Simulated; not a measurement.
**One elementary step**

Start structure (CH4NOSi, doublet), relaxed at PBE0-D4/def2-TZVP:

```xyz
8
angstrom
H 0.4812 -1.6140 -0.4986
O -0.0517 -1.0810 0.0990
Si 0.6333 0.3377 0.7057
C -1.5290 -0.3906 -1.3314
N -1.9857 0.6319 -1.6366
H -0.4518 1.0066 1.4459
H 1.1642 1.1729 -0.3949
H 1.7395 -0.0635 1.6111
```

The step: SiH₄O ([OH][SiH3]) + CN → SiH₃O ([O][SiH3]) + HCN ([CH][N]); bonds formed: H1–C4; bonds broken: H1–O2. Computed with an electronic-structure code (basis: def2-TZVPP and def2-QZVPP); correlated methods freeze the cores; orbitals are unrestricted. Extrapolation: Hartree–Fock as exp(−7.88 √X), correlation as X^−2.97. Energies below are by CCSD(T) at an estimated basis limit (MP2 extrapolated from triple and quadruple zeta, plus CCSD(T) − MP2 in triple zeta).

**Question.** What are the electronic barrier and the energy of the step, from the start structure to the end structure? (Judge from chemistry; the value comes from the calculation.)

**Answer.** By the calculation: Barrier 0.434 eV; step energy -0.396 eV (downhill); reverse barrier, their difference, 0.830 eV. Barrier and step energy count from the start structure, the reverse barrier from the end structure.

The saddle point: One imaginary mode of 545i cm⁻¹.
| pair | start (Å) | saddle (Å) | end (Å) |
| --- | --- | --- | --- |
| H1–C4 | 2.50 | 1.52 | 1.08 |
| H1–O2 | 0.96 | 1.03 | 2.09 |

Zero-point energy (harmonic, PBE0-D4): ZPE is 1.233 eV at the start and 1.103 eV at the saddle, so the barrier goes from 0.434 to 0.304 eV.

T1 diagnostic: at most 0.051. ⟨S²⟩ of the unrestricted Hartree–Fock references: 0.76 to 1.10 (a pure state has 0.75). The T1 diagnostic is large here, which may signal multireference character or strong orbital relaxation, so CCSD(T) is less sure. The unrestricted reference is spin-contaminated, which hurts MP2 most.

Radical steps of this kind take place in plasma deposition and etching.

Labels in which every atom is bracketed show which atoms are joined, not bond orders.

For scale, one of the runs: CCSD(T)/def2-TZVPP, 191 basis functions, launched by `dft run in.yaml --threads 4 --pin off --events-out ev --progress --plain --max-ram 9574MiB`. Hardware: 4 CPU threads of an Intel Xeon, shared host. Wall time 3.9 min; peak host memory 5.5 GiB.
